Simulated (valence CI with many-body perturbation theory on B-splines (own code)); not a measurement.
E1 line list for Bk XCII

Calculated by relativistic CI+MBPT: four valence electrons over a frozen Dirac-Fock core [He], radial functions for each j: 11 s, 11 p, 10 d, 8 f, 5 g, 2 h, with the one-electron correlation potential Σ1, the two-electron term Σ2, the three-electron term Σ3, Breit, model QED; selected CI, second order for the rest, scaled by the run's own slope (own B-spline code, finite nucleus).

The last digits are not significant, and no measured levels were compared; by estimate large intervals hold to a few tenths of a per cent, small ones and those within an open d or f shell to about a per cent. Among the levels kept, up to 990 cm⁻¹ of a level comes from second order outside the variational space, and about a tenth of that is noise between levels of different J, which matters for small intervals.

Lines 1 to 50 of 583 in falling wavelength, among levels below 2188.1 Ry, chosen from the strongest by gf and those to the six lowest levels. Wavelengths and rates use the calculated energies. Electric multipoles are in the length gauge, E1 and E2 with the static RPA response of the core. Weak lines are less certain than strong ones. Lines between different terms over intervals too small for the method are left out, as are lines whose strength nearly cancels. Where a level lies close to another of its J and parity, the split of strength between their lines is uncertain. The highest levels of a list are the least certain.

Levels are named by their leading jj configuration (3d3/2^4 stands for four electrons in 3d with j = 3/2), which in mixed levels can hold well under half, so a name can repeat and another be missing. Letters in brackets count levels of one name in rising energy.

```tsv
λ vac (Å)	Upper	Lower	A (s⁻¹)	S (a.u.) with core polarisation	S without
170.7	(2s^2 2p1/2 4f7/2) J=3	(2s^2 2p1/2 4d5/2) J=2	2.99e+09	5.14e-02	5.14e-02
168.0	(2s^2 2p1/2 4f7/2) J=4	(2s^2 2p1/2 4d5/2) J=3	3.88e+09	8.18e-02	8.18e-02
158.3	(2s 2p1/2^2 4f7/2) J=4	(2s 2p1/2^2 4d5/2) J=3	5.18e+09	9.14e-02	9.14e-02
157.4	(2s 2p1/2^2 4f7/2) J=3	(2s 2p1/2^2 4d5/2) J=2	5.91e+09	7.96e-02	7.96e-02
97.38	(2p1/2^2 2p3/2 3d5/2) J=4	(2s 2p1/2^2 4d5/2) J=3	5.18e+09	2.12e-02	2.12e-02
97.04	(2s 2p1/2 2p3/2 3d5/2) J=4 [c]	(2s^2 2p1/2 4d5/2) J=3	7.53e+09	3.05e-02	3.05e-02
73.45	(2s^2 2p1/2 4f5/2) J=2	(2s^2 2p1/2 4d3/2) J=1	5.17e+10	5.05e-02	5.05e-02
72.01	(2s 2p1/2^2 4f5/2) J=3	(2s 2p1/2^2 4d3/2) J=2	6.18e+10	7.98e-02	7.98e-02
71.28	(2s 2p1/2^2 4f5/2) J=2	(2s 2p1/2^2 4d3/2) J=1	5.82e+10	5.20e-02	5.20e-02
69.18	(2s^2 2p1/2 4f5/2) J=3	(2s^2 2p1/2 4d3/2) J=2	6.85e+10	7.83e-02	7.83e-02
64.76	(2s 2p1/2^2 4d5/2) J=3	(2s 2p1/2^2 4p3/2) J=2	1.45e+11	1.36e-01	1.36e-01
63.68	(2s^2 2p1/2 4d5/2) J=2	(2s^2 2p1/2 4p3/2) J=1	1.32e+11	8.44e-02	8.44e-02
63.53	(2s^2 2p1/2 4d5/2) J=3	(2s^2 2p1/2 4p3/2) J=2	1.52e+11	1.35e-01	1.35e-01
63.13	(2s 2p1/2^2 4d5/2) J=2	(2s 2p1/2^2 4p3/2) J=1	1.41e+11	8.78e-02	8.78e-02
57.08	(2s 2p1/2 2p3/2 3p1/2) J=2 [b]	(2s 2p1/2 2p3/2 3s) J=3	3.14e+10	1.44e-02	1.44e-02
34.67	(2s 2p1/2 2p3/2 3d5/2) J=5	(2s^2 2p3/2 3d5/2) J=4	3.17e+10	7.18e-03	7.18e-03
33.08	(2s 2p1/2 2p3/2^2) J=2 [a]	(2s^2 2p3/2^2) J=2	5.38e+09	4.80e-04	4.81e-04
29.53	(2s 2p1/2 2p3/2^2) J=3	(2s^2 2p3/2^2) J=2	2.58e+10	2.29e-03	2.30e-03
29.27	(2s 2p1/2^2 4f7/2) J=4	(2p1/2^2 2p3/2 3p3/2) J=3	7.46e+10	8.31e-03	8.31e-03
29.26	(2s^2 2p1/2 4f7/2) J=3	(2s 2p1/2 2p3/2 3p3/2) J=2 [c]	7.64e+10	6.61e-03	6.61e-03
29.19	(2p1/2^2 2p3/2 3d5/2) J=2	(2p1/2^2 2p3/2 3p3/2) J=2	9.66e+10	5.93e-03	5.93e-03
28.77	(2p1/2^2 2p3/2 3d5/2) J=1	(2p1/2^2 2p3/2 3p3/2) J=0	2.08e+11	7.34e-03	7.34e-03
28.69	(2s^2 2p1/2 4f7/2) J=4	(2s 2p1/2 2p3/2 3p3/2) J=3 [c]	6.65e+10	6.98e-03	6.98e-03
28.40	(2s 2p1/2^2 3d5/2) J=3	(2s^2 2p1/2 3d5/2) J=2	2.65e+11	2.09e-02	2.10e-02
28.29	(2s^2 2p3/2 3d5/2) J=2	(2s^2 2p3/2 3p3/2) J=2	9.79e+10	5.47e-03	5.47e-03
28.08	(2p1/2^2 2p3/2 3d5/2) J=4	(2s 2p1/2 2p3/2 3d5/2) J=3 [c]	1.64e+11	1.61e-02	1.62e-02
27.70	(2s 2p1/2 2p3/2 3d5/2) J=2 [d]	(2s 2p1/2 2p3/2 3p3/2) J=1 [d]	2.70e+11	1.42e-02	1.42e-02
27.70	(2p1/2^2 2p3/2 3d5/2) J=3	(2p1/2^2 2p3/2 3p3/2) J=2	3.37e+11	2.47e-02	2.47e-02
27.54	(2s 2p1/2 2p3/2 3d5/2) J=2 [c]	(2s 2p1/2 2p3/2 3p3/2) J=1 [c]	1.41e+11	7.26e-03	7.26e-03
27.28	(2s 2p1/2 2p3/2 3d5/2) J=3 [b]	(2s 2p1/2 2p3/2 3p3/2) J=3 [b]	1.81e+11	1.27e-02	1.27e-02
27.07	(2s 2p1/2 2p3/2 3d5/2) J=4 [b]	(2s 2p1/2 2p3/2 3p3/2) J=3 [b]	3.36e+11	2.97e-02	2.97e-02
26.97	(2s 2p1/2 2p3/2 3d5/2) J=3 [d]	(2s 2p1/2 2p3/2 3p3/2) J=2 [d]	3.77e+11	2.56e-02	2.56e-02
26.96	(2s 2p1/2 2p3/2 3d5/2) J=4 [a]	(2s 2p1/2 2p3/2 3p3/2) J=3 [a]	4.60e+11	4.00e-02	4.00e-02
26.85	(2s 2p1/2 2p3/2 3d5/2) J=2 [b]	(2s 2p1/2 2p3/2 3p3/2) J=1 [b]	1.35e+11	6.43e-03	6.43e-03
26.83	(2s 2p1/2 2p3/2 3d5/2) J=3 [a]	(2s 2p1/2 2p3/2 3p3/2) J=2 [a]	3.28e+11	2.19e-02	2.19e-02
26.78	(2s 2p1/2 2p3/2 3d5/2) J=5	(2s 2p1/2 2p3/2 3p3/2) J=4	4.33e+11	4.52e-02	4.52e-02
26.70	(2s 2p1/2 2p3/2 3d5/2) J=4 [c]	(2s^2 2p3/2 3d5/2) J=3	1.10e+11	9.28e-03	9.28e-03
26.68	(2s 2p1/2 2p3/2 3d5/2) J=1 [a]	(2s 2p1/2 2p3/2 3p3/2) J=0 [a]	2.00e+11	5.63e-03	5.63e-03
26.64	(2s 2p1/2 2p3/2 3d5/2) J=1 [c]	(2s 2p1/2 2p3/2 3p3/2) J=0 [b]	2.30e+11	6.43e-03	6.43e-03
26.57	(2s^2 2p3/2 3d5/2) J=3	(2s^2 2p3/2 3p3/2) J=2	3.67e+11	2.38e-02	2.38e-02
26.53	(2s^2 2p1/2 3d5/2) J=3	(2s^2 2p1/2 3p3/2) J=2	4.83e+11	3.11e-02	3.11e-02
26.50	(2s 2p1/2^2 3d5/2) J=2	(2s 2p1/2^2 3p3/2) J=1	4.51e+11	2.07e-02	2.07e-02
26.47	(2s 2p1/2^2 3d5/2) J=3	(2s 2p1/2^2 3p3/2) J=2	1.99e+11	1.28e-02	1.27e-02
26.43	(2s 2p1/2^2 2p3/2) J=2	(2s^2 2p1/2 2p3/2) J=2	3.11e+10	1.42e-03	1.42e-03
26.35	(2s^2 2p3/2 3d5/2) J=4	(2s^2 2p3/2 3p3/2) J=3	5.19e+11	4.22e-02	4.22e-02
26.33	(2s 2p1/2 2p3/2 3d5/2) J=3 [b]	(2s 2p1/2 2p3/2 3p3/2) J=2 [b]	2.12e+11	1.34e-02	1.34e-02
26.27	(2p1/2^2 2p3/2 3d5/2) J=2	(2p1/2^2 2p3/2 3p3/2) J=1	3.04e+11	1.36e-02	1.36e-02
26.23	(2p1/2^2 2p3/2 3d5/2) J=4	(2p1/2^2 2p3/2 3p3/2) J=3	2.29e+11	1.84e-02	1.84e-02
26.09	(2s^2 2p1/2 3d5/2) J=2	(2s^2 2p1/2 3p3/2) J=1	4.35e+11	1.90e-02	1.90e-02
25.87	(2p1/2^2 2p3/2 3p3/2) J=2	(2s 2p1/2 2p3/2 3p3/2) J=1 [c]	1.74e+11	7.42e-03	7.43e-03
```

The run behind this took 98 s on one thread of Arm Neoverse V1. The host was shared with other jobs, which can slow a run.
